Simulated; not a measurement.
Reactions of `FCC(F)C(F)CF`.

Isolated molecules relaxed with PBE0-D4/def2-TZVP; ΔE leaves out vibrations. CCSD(T)/CBS is the MP2 limit (def2-TZVPP, def2-QZVPP) plus CCSD(T) − MP2 in def2-TZVPP, frozen cores. This one scheme is used for every species. Functionals use def2-TZVPP. Elements past krypton have def2 core potentials. For Br, I outer-core shells are correlated without core-valence functions, which leaves a few kJ/mol of doubt a bond. Scalar relativity is left out up to krypton. Each species was taken in one conformer, which may not be the lowest. Close contacts that the SMILES don't draw, and that count in the energies: Al···F 2.00 Å in `FC[S][AlH2]`.

```json
{"reaction": "`FC[C@@H](F)[C@H](F)CF` + HI → `FCI` + `FCC(F)CF`", "B2PLYP (eV)": "0.25", "PBE0-D4 (eV)": "0.28", "CCSD/CBS(def2) (eV)": "0.30", "HF/CBS(def2) (eV)": "0.34", "CCSD(T)/CBS(def2) (eV)": "0.27"}
{"reaction": "`FC[C@@H](F)[C@H](F)CF` + `N[SiH](O)F` → `N[SiH](F)OCF` + `FCC(F)CF`", "B2PLYP (eV)": "0.26", "PBE0-D4 (eV)": "0.28", "CCSD/CBS(def2) (eV)": "0.32", "HF/CBS(def2) (eV)": "0.17", "CCSD(T)/CBS(def2) (eV)": "0.33"}
{"reaction": "`FC[C@@H](F)[C@H](F)CF` + HBr → `FCC(F)Br` + `FCCF`", "B2PLYP (eV)": "0.29", "PBE0-D4 (eV)": "0.31", "CCSD/CBS(def2) (eV)": "0.36", "HF/CBS(def2) (eV)": "0.34", "CCSD(T)/CBS(def2) (eV)": "0.35"}
{"reaction": "`FC[C@@H](F)[C@H](F)CF` + HCl → `FCC(F)Cl` + `FCCF`", "B2PLYP (eV)": "0.26", "PBE0-D4 (eV)": "0.28", "CCSD/CBS(def2) (eV)": "0.34", "HF/CBS(def2) (eV)": "0.27", "CCSD(T)/CBS(def2) (eV)": "0.34"}
{"reaction": "`FC[C@@H](F)[C@H](F)CF` + `[AlH2][SH]` → `FC[S][AlH2]` + `FCC(F)CF`", "B2PLYP (eV)": "0.22", "PBE0-D4 (eV)": "0.24", "CCSD/CBS(def2) (eV)": "0.24", "HF/CBS(def2) (eV)": "0.33", "CCSD(T)/CBS(def2) (eV)": "0.21"}
{"reaction": "`FC[C@@H](F)[C@H](F)CF` + H₂ → `FCCF` + `FCCF`", "B2PLYP (eV)": "-0.53", "PBE0-D4 (eV)": "-0.47", "CCSD/CBS(def2) (eV)": "-0.48", "HF/CBS(def2) (eV)": "-0.73", "CCSD(T)/CBS(def2) (eV)": "-0.42"}
{"reaction": "`FC[C@@H](F)[C@H](F)CF` + H–F → difluoromethane + `FCC(F)CF`", "B2PLYP (eV)": "0.20", "PBE0-D4 (eV)": "0.25", "CCSD/CBS(def2) (eV)": "0.33", "HF/CBS(def2) (eV)": "0.04", "CCSD(T)/CBS(def2) (eV)": "0.35"}
```

Largest T1 diagnostic: 0.012, for `FC[S][AlH2]`.

Wall-clock times of runs on species here (2 to 14 atoms): PBE0-D4/def2-TZVPP single point (16 runs), 0.05 to 15 s each on 2 to 4 threads, plus one NVIDIA H100 GPU for one of the runs; CCSD(T)/def2-TZVPP single point (16 runs), 0.1 s to 5.3 min each on 2 to 4 threads, plus one NVIDIA H100 GPU for 2 of the runs; PBE0-D4/def2-TZVP relaxation (16 runs), 0.15 to 51 s each on 2 to 4 threads, plus one NVIDIA H100 GPU for one of the runs; MP2/def2-QZVPP single point (8 runs), 3.4 to 25 s each on 2 to 4 threads, plus one NVIDIA H100 GPU for one of the runs. They ran on various AMD EPYC and Arm Neoverse processors (where recorded). Some hosts and some GPUs were shared, and the program was a development build.
